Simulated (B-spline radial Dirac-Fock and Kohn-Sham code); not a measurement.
**Binding energies of Th¹⁷⁺ at several levels of theory**

System: Th¹⁷⁺, configuration [Xe] 4f14 5d5.

The density-functional columns are spherical, spin-unpolarised Dirac-Kohn-Sham results without Breit or QED terms: −ε is minus the orbital energy of the initial state and ΔSCF the difference of two total energies. The reference in the last column comes from Dirac-Fock (average of configuration) total-energy differences with a finite nucleus, the Breit interaction including its frequency dependence, and self-energy and vacuum-polarisation corrections. All numbers are from a B-spline atomic structure program, in eV; a selection of levels is shown. For the 1s level of heavy atoms much of the gap between ΔSCF and the reference is the Breit and QED part, -681.4 eV here; for other levels the error of the functional can be larger.

```csv
level,LDA −ε,LDA ΔSCF,Dirac-Fock
1s,109916.9,110669.0,109993.1
2s,20634.0,20785.2,20825.8
2p1/2,19919.1,20114.4,20041.5
2p3/2,16489.6,16645.0,16648.3
3s,5413.6,5465.3,5533.7
3p1/2,5083.9,5139.4,5180.4
3p3/2,4298.0,4347.0,4395.6
3d3/2,3762.9,3820.5,3835.9
3d5/2,3601.3,3656.7,3677.1
4s,1598.5,1625.7,1671.2
4p1/2,1450.1,1477.4,1512.5
4p3/2,1246.3,1271.8,1307.6
4d3/2,1006.2,1031.7,1052.5
4d5/2,968.3,993.3,1014.5
4f5/2,652.8,678.5,678.8
4f7/2,643.1,668.5,669.4
5s,586.1,602.1,611.2
5p1/2,527.5,543.0,545.0
5p3/2,475.6,490.0,493.5
5d,380.4,393.8,392.1
```

Values without a named source are computed, but for edge energies of neutral atoms, which are taken from tables.
